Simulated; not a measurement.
The numbers below are computed, except where a source is named.
Species: neutral fermium. Configuration: [Rn] 5f12 7s2.

Code: a radial shooting solver on a logarithmic mesh with Libxc functionals. Model: scalar-relativistic Kohn-Sham, PBEsol, spin-polarised, spherical densities, point nucleus; open shells are filled with parallel spins first (spin-orbit coupling, left out, can overturn this in heavy ions).

Energy parts (eV):
part                       energy
total                  -944931.80
kinetic                1161228.20
electron-nucleus      -2438786.69
Hartree                 347402.10
exchange-correlation    -14775.40

Orbitals (lengths in bohr, moments of r in powers of bohr; <r^-3> diverges for s and p1/2):
orbital  occ.  eigenvalue (eV)       <r^4>      <r>  <r^-3>      <r^2>
1s up       1        -142948.9   1.228e-07  0.01196       -  0.0002039
1s down     1        -142948.9   1.228e-07  0.01196       -  0.0002039
2s up       1        -27620.41  0.00001611  0.05021       -   0.003014
2s down     1        -27620.39  0.00001611  0.05021       -   0.003014
2p up       3        -22140.65  0.00001625  0.04812   68410   0.002845
2p down     3        -22140.64  0.00001625  0.04812   68410   0.002845
3s up       1        -7152.388   0.0005676   0.1299       -    0.01937
3s down     1        -7152.110   0.0005675   0.1299       -    0.01937
3p up       3        -5662.201   0.0007314   0.1364   17160    0.02162
3p down     3        -5661.904   0.0007313   0.1364   17160    0.02162
3d up       5        -4545.828   0.0005721   0.1247    1750    0.01815
3d down     5        -4545.590   0.0005721   0.1247    1750    0.01815
4s up       1        -1906.077     0.01101   0.2791       -    0.08786
4s down     1        -1905.889     0.01101   0.2791       -    0.08786
4p up       3        -1421.816     0.01612   0.3048    4714     0.1055
4p down     3        -1421.653     0.01612   0.3048    4714     0.1055
4d up       5        -996.6294     0.01979   0.3150   445.3     0.1140
4d down     5        -996.4475     0.01978   0.3150   445.3     0.1140
4f up       7        -566.5208     0.02010   0.3047   102.7     0.1078
4f down     7        -566.2452     0.02008   0.3047   102.7     0.1078
5s up       1        -437.6582      0.1789   0.5660       -     0.3581
5s down     1        -436.8257      0.1785   0.5657       -     0.3577
5p up       3        -282.4969      0.3069   0.6434    1219     0.4647
5p down     3        -281.4511      0.3062   0.6430    1221     0.4641
5d up       5        -136.9921      0.5928   0.7435   96.55     0.6279
5d down     5        -135.7979      0.5924   0.7431   96.77     0.6273
5f up       7          -5.5213       6.260    1.118   11.37      1.568
5f down     5          -4.4086       7.220    1.134   11.23      1.631
6s up       1         -60.6447       4.412    1.249       -      1.744
6s down     1         -59.6190       4.475    1.252       -      1.755
6p up       3         -25.2974       13.22    1.605   177.2      2.919
6p down     3         -24.5961       13.64    1.616   173.9      2.959
7s up       1          -4.1153       444.0    3.810       -      16.56
7s down     1          -4.0360       461.7    3.847       -      16.88

The highest occupied level is 7s down at -4.036 eV. The density falls to 0.001 e/bohr^3 at r = 5.00 bohr. Spin moment in Bohr magnetons: 2. Summed over all electrons, <r^2> = 87.32 bohr^2, which gives a Langevin (diamagnetic) susceptibility term of -69.2 x 10^-6 cm^3/mol.

Timing: the calculation behind this took 0.54 s (wall time) on one thread (processor not recorded).
